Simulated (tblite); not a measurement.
All values are computed: GFN2-xTB (tblite) harmonic vibrations without scaling, gas phase. Errors from tens to a few hundred cm⁻¹ against measured bands are possible. Modes of hydrogen on phosphorus and silicon can be 10 to 20 % off. One conformer each. Thermal functions are those of the rigid rotor and harmonic oscillator, without mixing of conformers.

Question: Order these by their heat capacity Cp at 298.15 K, highest first (J/(mol K)).
A. `CCPCCC(F)(F)F`
B. `COC1=CC=C(C)[P@@]1(=O)P`
C. `N#C[Si@@H]1[C@H](C=O)C[Si@@H]1C[SiH3]`
D. `C#C[Si@]1(CC=C)C=CC1`
E. `C#CCP(CP)C(=O)OC`

Answer: C (225.7), E (204.5), B (193.6), D (174.3), A (170.3).

| SMILES | atoms | mass (u) | symmetry number | modes under 300 cm⁻¹ | ZPE (kJ/mol) | S translation (J/(mol K)) | S rotation | S vibration | S | Cp |
| --- | --- | --- | --- | --- | --- | --- | --- | --- | --- | --- |
| N#C[Si@@H]1[C@H](C=O)C[Si@@H]1C[SiH3] | 21 | 185.01 | 1 | 12 | 364.1 | 174.0 | 130.2 | 205.3 | 509.4 | 225.7 |
| C#CCP(CP)C(=O)OC | 20 | 176.02 | 1 | 13 | 370.1 | 173.3 | 128.2 | 201.7 | 503.3 | 204.5 |
| COC1=CC=C(C)[P@@]1(=O)P | 20 | 176.02 | 1 | 10 | 380.5 | 173.3 | 126.8 | 160.5 | 460.6 | 193.6 |
| C#C[Si@]1(CC=C)C=CC1 | 19 | 134.06 | 1 | 9 | 385.2 | 169.9 | 124.6 | 148.8 | 443.3 | 174.3 |
| CCPCCC(F)(F)F | 19 | 158.05 | 1 | 8 | 375.6 | 172.0 | 125.2 | 142.6 | 439.8 | 170.3 |

Entropies and Cp are for 298.15 K and 1 bar.

Timing: 3 of the runs behind this (GFN2-xTB harmonic vibrations; inputs of 19 to 21 atoms) needed 0.74 to 1.4 s of wall time each, on one thread of Arm Neoverse N1 or Arm Neoverse V1. The hosts were shared with other jobs.
